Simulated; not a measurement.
Reactions of `CO[Si](C)(O)Br`.

Isolated molecules relaxed with PBE0-D4/def2-TZVP; ΔE leaves out vibrations. CCSD(T)/CBS is the MP2 limit (def2-TZVPP, def2-QZVPP) plus CCSD(T) − MP2 in def2-TZVPP, frozen cores. This one scheme is used for every species, atoms too. DFT in def2-TZVPP. B3LYP here is the variant with VWN-RPA as its local correlation; programs differ in this. No spin–orbit coupling; open shells (•) take unrestricted orbitals. Spin–orbit coupling would lower the free atoms: a little for C, O, Si; clearly for Br. For Br outer-core shells are correlated without core-valence functions, so the limit isn't a true one: a few kJ/mol of doubt a bond, and 10 to 20 or more in all where bonds break to atoms. Scalar relativity is left out up to krypton. One conformer a species, not always the lowest.

```tsv
reaction	CCSD(T)/CBS(def2) (eV)
`CO[Si](C)(O)Br` → Br• + 2 C• + 7 H• + 2 O• + Si•	52.32
`CO[Si](C)(O)Br` → `COC` + `O[Si]Br`	3.59
`CO[Si](C)(O)Br` + `B[SiH](O)F` → `B[SiH](F)OC` + `C[Si](O)(O)Br`	?
`CO[Si](C)(O)Br` → `CO[Si]Br` + CH₃OH	3.70
`CO[Si](C)(O)Br` + `BC(=C)S` → `BC(=C)SC` + `CO[SiH](O)Br`	?
`CO[Si](C)(O)Br` + NH₃ → `CO[Si](C)(N)Br` + H₂O	0.46
```

Problem. Fill in the missing values. (Estimate.)

Solution. The program gave: `CO[Si](C)(O)Br` + `B[SiH](O)F` → `B[SiH](F)OC` + `C[Si](O)(O)Br`: -0.01 eV; `CO[Si](C)(O)Br` + `BC(=C)S` → `BC(=C)SC` + `CO[SiH](O)Br`: +0.66 eV.

Largest T1 diagnostic: 0.012, for `BC(=C)S`.

Wall-clock times of runs on species here (3 to 14 atoms): PBE0-D4/def2-TZVPP single point (14 runs), 0.2 to 14 s each on 2 to 4 threads, plus one NVIDIA H100 GPU for 2 of the runs; PBE0-D4/def2-TZVP vibrational analysis (10 runs), 0.8 s to 2.8 min each on 2 to 4 threads, plus one NVIDIA H100 GPU for one of the runs. They ran on various AMD EPYC and Arm Neoverse processors (where recorded). Some hosts and some GPUs were shared with other jobs. The program was a development build.
